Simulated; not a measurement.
The numbers below are computed, except where a source is named.
Es24+, 75 electrons, occupied as [Xe] 4f14 5d7.

Level of theory: Dirac Kohn-Sham, PBE, spin-unpolarised, spherical densities, point nucleus; open shells fill j = l - 1/2 first (a radial shooting solver on a logarithmic mesh with Libxc functionals).

Energy parts (eV):
total: -919673.04
kinetic: 1185276.79
electron-nucleus: -2383217.05
Hartree: 292589.63
exchange-correlation: -14322.41

Orbitals (lengths in bohr, moments of r in powers of bohr; r(max) is where P^2 peaks):
1s1/2: occ. 2; eigenvalue (eV) -139572.7; r(max) 0.007033
2s1/2: occ. 2; eigenvalue (eV) -27303.51; r(max) 0.04315
2p1/2: occ. 2; eigenvalue (eV) -26392.60; r(max) 0.03012
2p3/2: occ. 4; eigenvalue (eV) -20834.88; r(max) 0.04002
3s1/2: occ. 2; eigenvalue (eV) -7490.849; r(max) 0.1224
3p1/2: occ. 2; eigenvalue (eV) -7080.270; r(max) 0.1128
3p3/2: occ. 4; eigenvalue (eV) -5773.576; r(max) 0.1323
3d3/2: occ. 4; eigenvalue (eV) -5149.671; r(max) 0.1011
3d5/2: occ. 6; eigenvalue (eV) -4897.096; r(max) 0.1062
4s1/2: occ. 2; eigenvalue (eV) -2413.078; r(max) 0.2711
4p1/2: occ. 2; eigenvalue (eV) -2224.745; r(max) 0.2665
4p3/2: occ. 4; eigenvalue (eV) -1868.766; r(max) 0.3031
4d3/2: occ. 4; eigenvalue (eV) -1577.444; r(max) 0.2896
4d5/2: occ. 6; eigenvalue (eV) -1513.668; r(max) 0.2997
4f5/2: occ. 6; eigenvalue (eV) -1130.929; r(max) 0.2498
4f7/2: occ. 8; eigenvalue (eV) -1113.123; r(max) 0.2541
5s1/2: occ. 2; eigenvalue (eV) -973.7953; r(max) 0.5460
5p1/2: occ. 2; eigenvalue (eV) -894.4745; r(max) 0.5560
5p3/2: occ. 4; eigenvalue (eV) -792.9815; r(max) 0.6220
5d3/2: occ. 4; eigenvalue (eV) -673.6640; r(max) 0.6473
5d5/2: occ. 3; eigenvalue (eV) -656.4804; r(max) 0.6655

The highest occupied level is 5d5/2 at -656.48 eV. For comparison, the ionisation energy in NIST's Atomic Spectra Database is 672 eV (theoretical). In exact Kohn-Sham theory the highest level is minus the ionisation energy, but local and semilocal functionals leave it too shallow, through self-interaction and a potential that decays too fast; potentials with the right tail come closer. The density falls to 0.001 e/bohr^3 at r = 1.61 bohr. Summed over all electrons, <r^2> = 10.78 bohr^2, which gives a Langevin (diamagnetic) susceptibility term of -8.54 x 10^-6 cm^3/mol.

Beside tabulated values, note that spin-unpolarised runs miss the spin-polarisation part of the exchange energy of open shells.

Cost: the run behind this needed 3.1 s of wall time on one thread (processor not recorded).
